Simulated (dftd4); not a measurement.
H2ClSi, charge +1, singlet, at a GFN2-xTB geometry (a state made from the parent by changing its charge); dftd4 4.2.0 with D4 for blyp.

Input for dftd4:
```
$ dftd4 mol.xyz --func blyp --charge 1 --json dftd4.json --noedisp --property

# file mol.xyz
4

Si    -0.94269567     0.01012546    -0.02707879
Cl     0.98099277    -0.01053681     0.02817887
H     -1.72598901     1.23865864    -0.06654742
H     -1.75314884    -1.20128934    -0.03339030
```

Question: Predict the main parts of the log of this dftd4 run.

Answer: 
```
                    ____  _____ _____     ____  _  _
      -------------|  _ \|  ___|_   _|---|  _ \| || |------------
     |             | | | | |_    | | ___ | | | | || |_           |
     |             | |_| |  _|   | ||___|| |_| |__   _|          |
     |             |____/|_|     |_|     |____/   |_|            |
     |             ===================================           |
     |            E. Caldeweyher, S. Ehlert & S. Grimme          |
     |          Mulliken Center for Theoretical Chemistry        |
     |                    University of Bonn                     |
      -----------------------------------------------------------

Rational (Becke-Johnson) damping: blyp-D4-ATM
---------------------
  s6         1.0000
  s8         2.3408
  s9         1.0000
  a1         0.4449
  a2         4.0933
 alp        16.0000
--------------------

Atomic data, radii in Ångström:
------------------------------------------------------
   Z          R(cov)      r4/r2   hardness         EN
------------------------------------------------------
  14 Si       1.3867     2.5839     0.3054     1.9000
  17 Cl       1.3200     1.9735     0.4312     3.1600
   1 H        0.4267     1.0622     0.4726     2.2000
------------------------------------------------------

Atomic reference systems (in atomic units):
----------------------------------------------------------------------------
   Z        #      CN     q+Z       C6(AA)   #      CN     q+Z       C6(AA)
----------------------------------------------------------------------------
  14 Si     1  0.0000 14.0000     321.4498   2  0.8915 14.0165     270.4983
            3  1.8234 13.9936     236.2774   4  2.8003 13.9692     228.3542
            5  3.6668 13.9341     158.2713
  17 Cl     1  0.0000 17.0000      92.6806   2  0.8444 16.8495     101.8771
   1 H      1  0.0000  1.0000       7.6362   2  0.8942  1.0000       3.0374
----------------------------------------------------------------------------

Atomic properties (in atomic units):
----------------------------------------------------------------------------
     #    Z              CN          q      C6(AA)        C8(AA)   alpha(0)
----------------------------------------------------------------------------
     1   14 Si       2.6457     0.3583    206.5992    14777.3502    30.8118
     2   17 Cl       0.8060     0.1712     92.3041     3851.2561    14.6855
     3    1 H        0.9198     0.2353      0.9367       11.3230     1.5136
     4    1 H        0.9198     0.2353      0.9367       11.3230     1.5136
----------------------------------------------------------------------------

Molecular properties (in atomic units):
----------------------------------------
 molecular C6                 658.0000
 molecular C8               35535.7984
----------------------------------------

Dispersion energy:      -4.2026051766454E-03 Eh

[Info] JSON dump of results written to 'dftd4.json'
```
